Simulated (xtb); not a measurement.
Here is a job for xtb.
```
$ xtb mol.xyz --gfn 2 --uhf 1 --vomega --json

# file mol.xyz
9

C      1.16525674    -0.54297502     0.90922291
S      0.14934259    -0.10289399    -0.41483636
C     -1.50488595    -0.46057734     0.37933940
O      0.22105396     1.34343173    -0.60477129
H      1.27605910    -1.59816656     1.08077406
H      2.01109037     0.08626435     1.11641323
H     -1.61679546     0.18611660     1.24121374
H     -1.51950128    -1.50492909     0.66386570
H     -2.27099045    -0.24912121    -0.35808836
```

**Question.** What does this run give for the vertical electron affinity (with the method's empirical shift), vertical ionisation energy (with the method's empirical shift)?

**Answer.** 
```yaml
vertical electron affinity (with the method's empirical shift): 0.89 eV
vertical ionisation energy (with the method's empirical shift): 7.96 eV
```
